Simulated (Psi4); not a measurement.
H4ClGaO (SMILES O.[Cl][GaH2]), singlet, geometry from GFN2-xTB (such geometries of metal compounds can be far from the true shape); PBE0/cc-pV(Q+d)Z run with Psi4 1.11.

Psi4 was given this input:
```
memory 2 GB

molecule mol {
0 1
  Ga    0.621070   -0.170897    0.011279
  H     1.220484   -0.808711    1.291820
  H     1.597334    0.397033   -1.051592
  Cl   -1.295423   -0.735592   -0.584850
  O     0.037858    1.728544    0.893367
  H    -0.898835    1.961639    0.881873
  H     0.547185    2.424544    1.323759
}

set basis cc-pv(q+d)z
set reference rks

energy('pbe0')
print_variables()
```

Question: Predict the main parts of the log of this Psi4 run.

Answer: 
```
   => Loading Basis Set <=

    Name: CC-PV(Q+D)Z
    Role: ORBITAL
    Keyword: BASIS

         ---------------------------------------------------------
                                   SCF
               by Justin Turney, Rob Parrish, Andy Simmonett
                          and Daniel G. A. Smith
                              RKS Reference
         ---------------------------------------------------------

  ==> Geometry <==

    Molecular point group: c1
    Full point group: C1

    Geometry (in Angstrom), charge = 0, multiplicity = 1:

       Center              X                  Y                   Z               Mass
    ------------   -----------------  -----------------  -----------------  -----------------
         GA           0.616235041086    -0.123701773711     0.034840806196    68.925573500000
         H            1.215649041086    -0.761515773711     1.315381806196     1.007825032230
         H            1.592499041086     0.444228226289    -1.028030193804     1.007825032230
         CL          -1.300257958914    -0.688396773711    -0.561288193804    34.968852682000
         O            0.033023041086     1.775739226289     0.916928806196    15.994914619570
         H           -0.903669958914     2.008834226289     0.905434806196     1.007825032230
         H            0.542350041086     2.471739226289     1.347320806196     1.007825032230

  Running in c1 symmetry.

  Rotational constants: A =      0.25988  B =      0.12192  C =      0.08601 [cm^-1]
  Rotational constants: A =   7790.91533  B =   3655.18167  C =   2578.62270 [MHz]
  Nuclear repulsion =  273.319531309145702

  Charge       = 0
  Multiplicity = 1
  Electrons    = 60
  Nalpha       = 30
  Nbeta        = 30

  ==> Algorithm <==

  SCF Algorithm Type is DF.
  DIIS enabled.
  MOM disabled.
  Fractional occupation disabled.
  Guess Type is SAD.
  Energy threshold   = 1.00e-06
  Density threshold  = 1.00e-06
  Integral threshold = 1.00e-12

  ==> Primary Basis <==

  Basis Set: CC-PV(Q+D)Z
    Blend: CC-PV(Q+D)Z
    Number of shells: 93
    Number of basis functions: 307
    Number of Cartesian functions: 374
    Spherical Harmonics?: true
    Max angular momentum: 4

  ==> DFT Potential <==

   => LibXC <=

    Version 7.1.2
    S. Lehtola, C. Steigemann, M. J. T. Oliveira, and M. A. L. Marques,  SoftwareX 7, 1–5 (2018) (10.1016/j.softx.2017.11.002)

   => Composite Functional: PBE0 <=

    PBE0 Hyb-GGA Exchange-Correlation Functional

[...]
   @DF-RKS iter   5: -2462.35022885137232   -2.67085e-01   4.02507e-04 ADIIS/DIIS
   @DF-RKS iter   6: -2462.35443384546079   -4.20499e-03   1.63050e-04 ADIIS/DIIS
   @DF-RKS iter   7: -2462.35533262310446   -8.98778e-04   3.57525e-05 DIIS
   @DF-RKS iter   8: -2462.35537399983332   -4.13767e-05   6.93489e-06 DIIS
   @DF-RKS iter   9: -2462.35537564052038   -1.64069e-06   2.09843e-06 DIIS
   @DF-RKS iter  10: -2462.35537583615678   -1.95636e-07   2.81441e-07 DIIS
  Energy and wave function converged.

  ==> Post-Iterations <==

   Electrons on quadrature grid:
      Ntotal   =   59.9999431827 ; deviation = -5.682e-05

    Orbital Energies [Eh]
    ---------------------

    Doubly Occupied:

[...]
    Virtual:

[...]
     307A     42.989926

    Final Occupation by Irrep:
              A
    DOCC [    30 ]
    NA   [    30 ]
    NB   [    30 ]

  @DF-RKS Final Energy: -2462.35537583615678

   => Energetics <=

    Nuclear Repulsion Energy =            273.3195313091457024
    One-Electron Energy =               -3971.8851402978420992
    Two-Electron Energy =                1321.5049824113789327
    DFT Exchange-Correlation Energy =     -85.2947492588393459
    Empirical Dispersion Energy =           0.0000000000000000
    VV10 Nonlocal Energy =                  0.0000000000000000
    Total Energy =                      -2462.3553758361567816

Computation Completed

Properties will be evaluated at   0.000000,   0.000000,   0.000000 [a0]

Properties computed using the SCF density matrix

 Multipole Moments:

 ------------------------------------------------------------------------------------
     Multipole            Electronic (a.u.)      Nuclear  (a.u.)        Total (a.u.)
 ------------------------------------------------------------------------------------

 L = 1.  Multiply by 2.5417464519 to convert [e a0] to [Debye]
 Dipole X            :          0.5983313           -0.5481841            0.0501472
 Dipole Y            :         -3.7036394            5.3511367            1.6474973
 Dipole Z            :         -1.8130834            2.6715122            0.8584288
 Magnitude           :                                                    1.8584031

 ------------------------------------------------------------------------------------

  Variable Map:
  ----------------------------------------------------------------------------
[...]
  Array Variable Map:
  ----------------------------------------------------------------------------
[...]
[...]
```
